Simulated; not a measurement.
Ionisation ladder of xenon, from Xe22+ to Xe43+. Each ion is in the ground configuration listed by NIST, and IE = E(next ion) - E(this ion). All-electron calculation, non-relativistic Kohn-Sham, TPSS, spin-polarised, spherical densities, point nucleus; open shells are filled with parallel spins first (spin-orbit coupling, left out, can overturn this in heavy ions); meta-GGA in the generalised Kohn-Sham scheme; relativity is left out, which matters for an element this heavy. Program: a radial shooting solver on a logarithmic mesh with Libxc functionals.

species      configuration  E (hartree)  IE, Delta-SCF (eV)  IE, NIST (eV)       kind  error (eV)
Xe22+    [Ar] 3d10 4s2 4p2  -7019.29663              685.24            700     theory       -14.8
Xe23+    [Ar] 3d10 4s2 4p1  -6994.11456              717.12            736     theory       -18.9
Xe24+        [Ar] 3d10 4s2  -6967.76106              796.96            818     theory       -21.0
Xe25+        [Ar] 3d10 4s1  -6938.47322              833.63          857.0  semi-emp.       -23.4
Xe26+            [Ar] 3d10  -6907.83787              1501.7           1493     theory        +8.7
Xe27+             [Ar] 3d9  -6852.65092              1581.1           1571     theory       +10.1
Xe28+             [Ar] 3d8  -6794.54793              1661.6           1653     theory        +8.6
Xe29+             [Ar] 3d7  -6733.48559              1743.2           1742     theory        +1.2
Xe30+             [Ar] 3d6  -6669.42428              1825.7           1826     theory        -0.3
Xe31+             [Ar] 3d5  -6602.33105              1935.1           1919     theory       +16.1
Xe32+             [Ar] 3d4  -6531.21921              2022.3           2023     theory        -0.7
Xe33+             [Ar] 3d3  -6456.89959              2110.7           2113     theory        -2.3
Xe34+             [Ar] 3d2  -6379.33159              2200.1           2209     theory        -8.9
Xe35+             [Ar] 3d1  -6298.47828              2290.4           2300     theory        -9.6
Xe36+                 [Ar]  -6214.30933              2543.1           2556     theory       -12.9
Xe37+         [Ne] 3s2 3p5  -6120.85051              2621.6           2637     theory       -15.4
Xe38+         [Ne] 3s2 3p4  -6024.50935              2698.6           2726     theory       -27.4
Xe39+         [Ne] 3s2 3p3  -5925.33591              2803.8           2811     theory        -7.2
Xe40+         [Ne] 3s2 3p2  -5822.29907              2884.7           2975     theory       -90.3
Xe41+         [Ne] 3s2 3p1  -5716.28697              2964.2           3068     theory      -103.8
Xe42+             [Ne] 3s2  -5607.35281              3129.0           3243     theory      -114.0
Xe43+             [Ne] 3s1  -5492.36549              3214.6         3333.8  semi-emp.      -119.2

Reference values: NIST Atomic Spectra Database (exp. = measured, semi-emp. = semi-empirical, theory = theoretical value adopted there). The ionisation energy per charge of the ion left behind rises most, in proportion, at Xe26+ ([Ar] 3d10), from 32.063 to 55.619 eV. Relativity is left out here, which matters for elements this heavy. Open shells are spherical and high-spin; term and fine-structure splittings are not resolved.

Cost: 23 timed runs behind this took 0.06 to 0.13 s of wall time each (median 0.1 s), on one thread (processor not recorded).
